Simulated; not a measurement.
`[CH3][Ge]([OH])([F])[F]` + H₂ → `[CH3][GeH]([OH])[F]` + H–F at 500 K and 1 bar (hydrogenolysis of a Ge–F bond).

Program: an electronic-structure code. Geometries: PBE0-D4/def2-TZVP. ΔE: electronic, gas phase. CCSD(T)/CBS adds triple-zeta CCSD(T) − MP2 to the extrapolated MP2 energy (def2 sets, frozen cores). This one scheme is used for every species. For Ge outer-core shells are correlated without core-valence functions, which leaves a few kJ/mol of doubt a bond. Scalar relativity is left out up to krypton. Each species was taken in one conformer, which may not be the lowest.

```tsv
species	CCSD(T)/CBS energy (Eh)	H − E (kJ/mol)	S (J/(mol·K))
`[CH3][Ge]([OH])([F])[F]`	-2391.46120	192.5	420.6
H₂	-1.17544	41.0	145.5
`[CH3][GeH]([OH])[F]`	-2292.21807	202.0	392.1
H–F	-100.39570	39.4	188.7
```

H − E and S are ideal-gas, rigid-rotor, harmonic terms from PBE0-D4/def2-TZVP, for one conformer and one mirror image of each species. For small species the MP2-based limit differs from directly extrapolated CCSD(T) by up to some mEh (0.8 for H₂); such offsets cancel only in part. 1 Eh = 2625.50 kJ/mol, R = 8.31446 J/(mol·K).

Question: By hand: ΔE, ΔH, ΔS and ΔG.

Answer: ΔE = (-2292.21807) + (-100.39570) − (-2391.46120) − (-1.17544) = 0.02287 Eh = 60.0 kJ/mol. Δ(H − E) = 202.0 + 39.4 − 192.5 − 41.0 = 7.9, so ΔH = 67.9 kJ/mol. ΔS = 392.1 + 188.7 − 420.6 − 145.5 = 14.7 J/(mol·K). ΔG = 67.9 − 500 × (14.7)/1000 = 60.6 kJ/mol.

Question: By hand: the equilibrium constant, and the temperature at which ΔG would vanish if ΔH and ΔS stayed fixed.

Answer: log₁₀ K = −ΔG/(RT ln 10) = -6.3. ΔG = 0 at ΔH/ΔS = 4619 K, far beyond where these terms or the molecules hold.

The number of gas molecules stays the same, so ΔS is small and ΔH decides. A doubt of 5 kJ/mol in ΔE shifts log₁₀ K by 0.5 here. Other conformers and mirror images would add mixing entropy, several J/(mol·K) or more a flexible species. These are equilibria of isolated gas molecules and say nothing of rates. Largest T1 diagnostic: 0.012 (customary marks: 0.02 for closed shells, 0.045 for open ones).

Wall times of runs on species here (2 to 9 atoms): PBE0-D4/def2-TZVP relaxation (4 runs), 0.15 to 28 s each; PBE0-D4/def2-TZVP vibrational analysis (4 runs), 0.15 s to 1.7 min each. They ran on 2 to 4 threads of Arm Neoverse V1 (where recorded). Some hosts were shared, so the times are rough. The program was a development build.
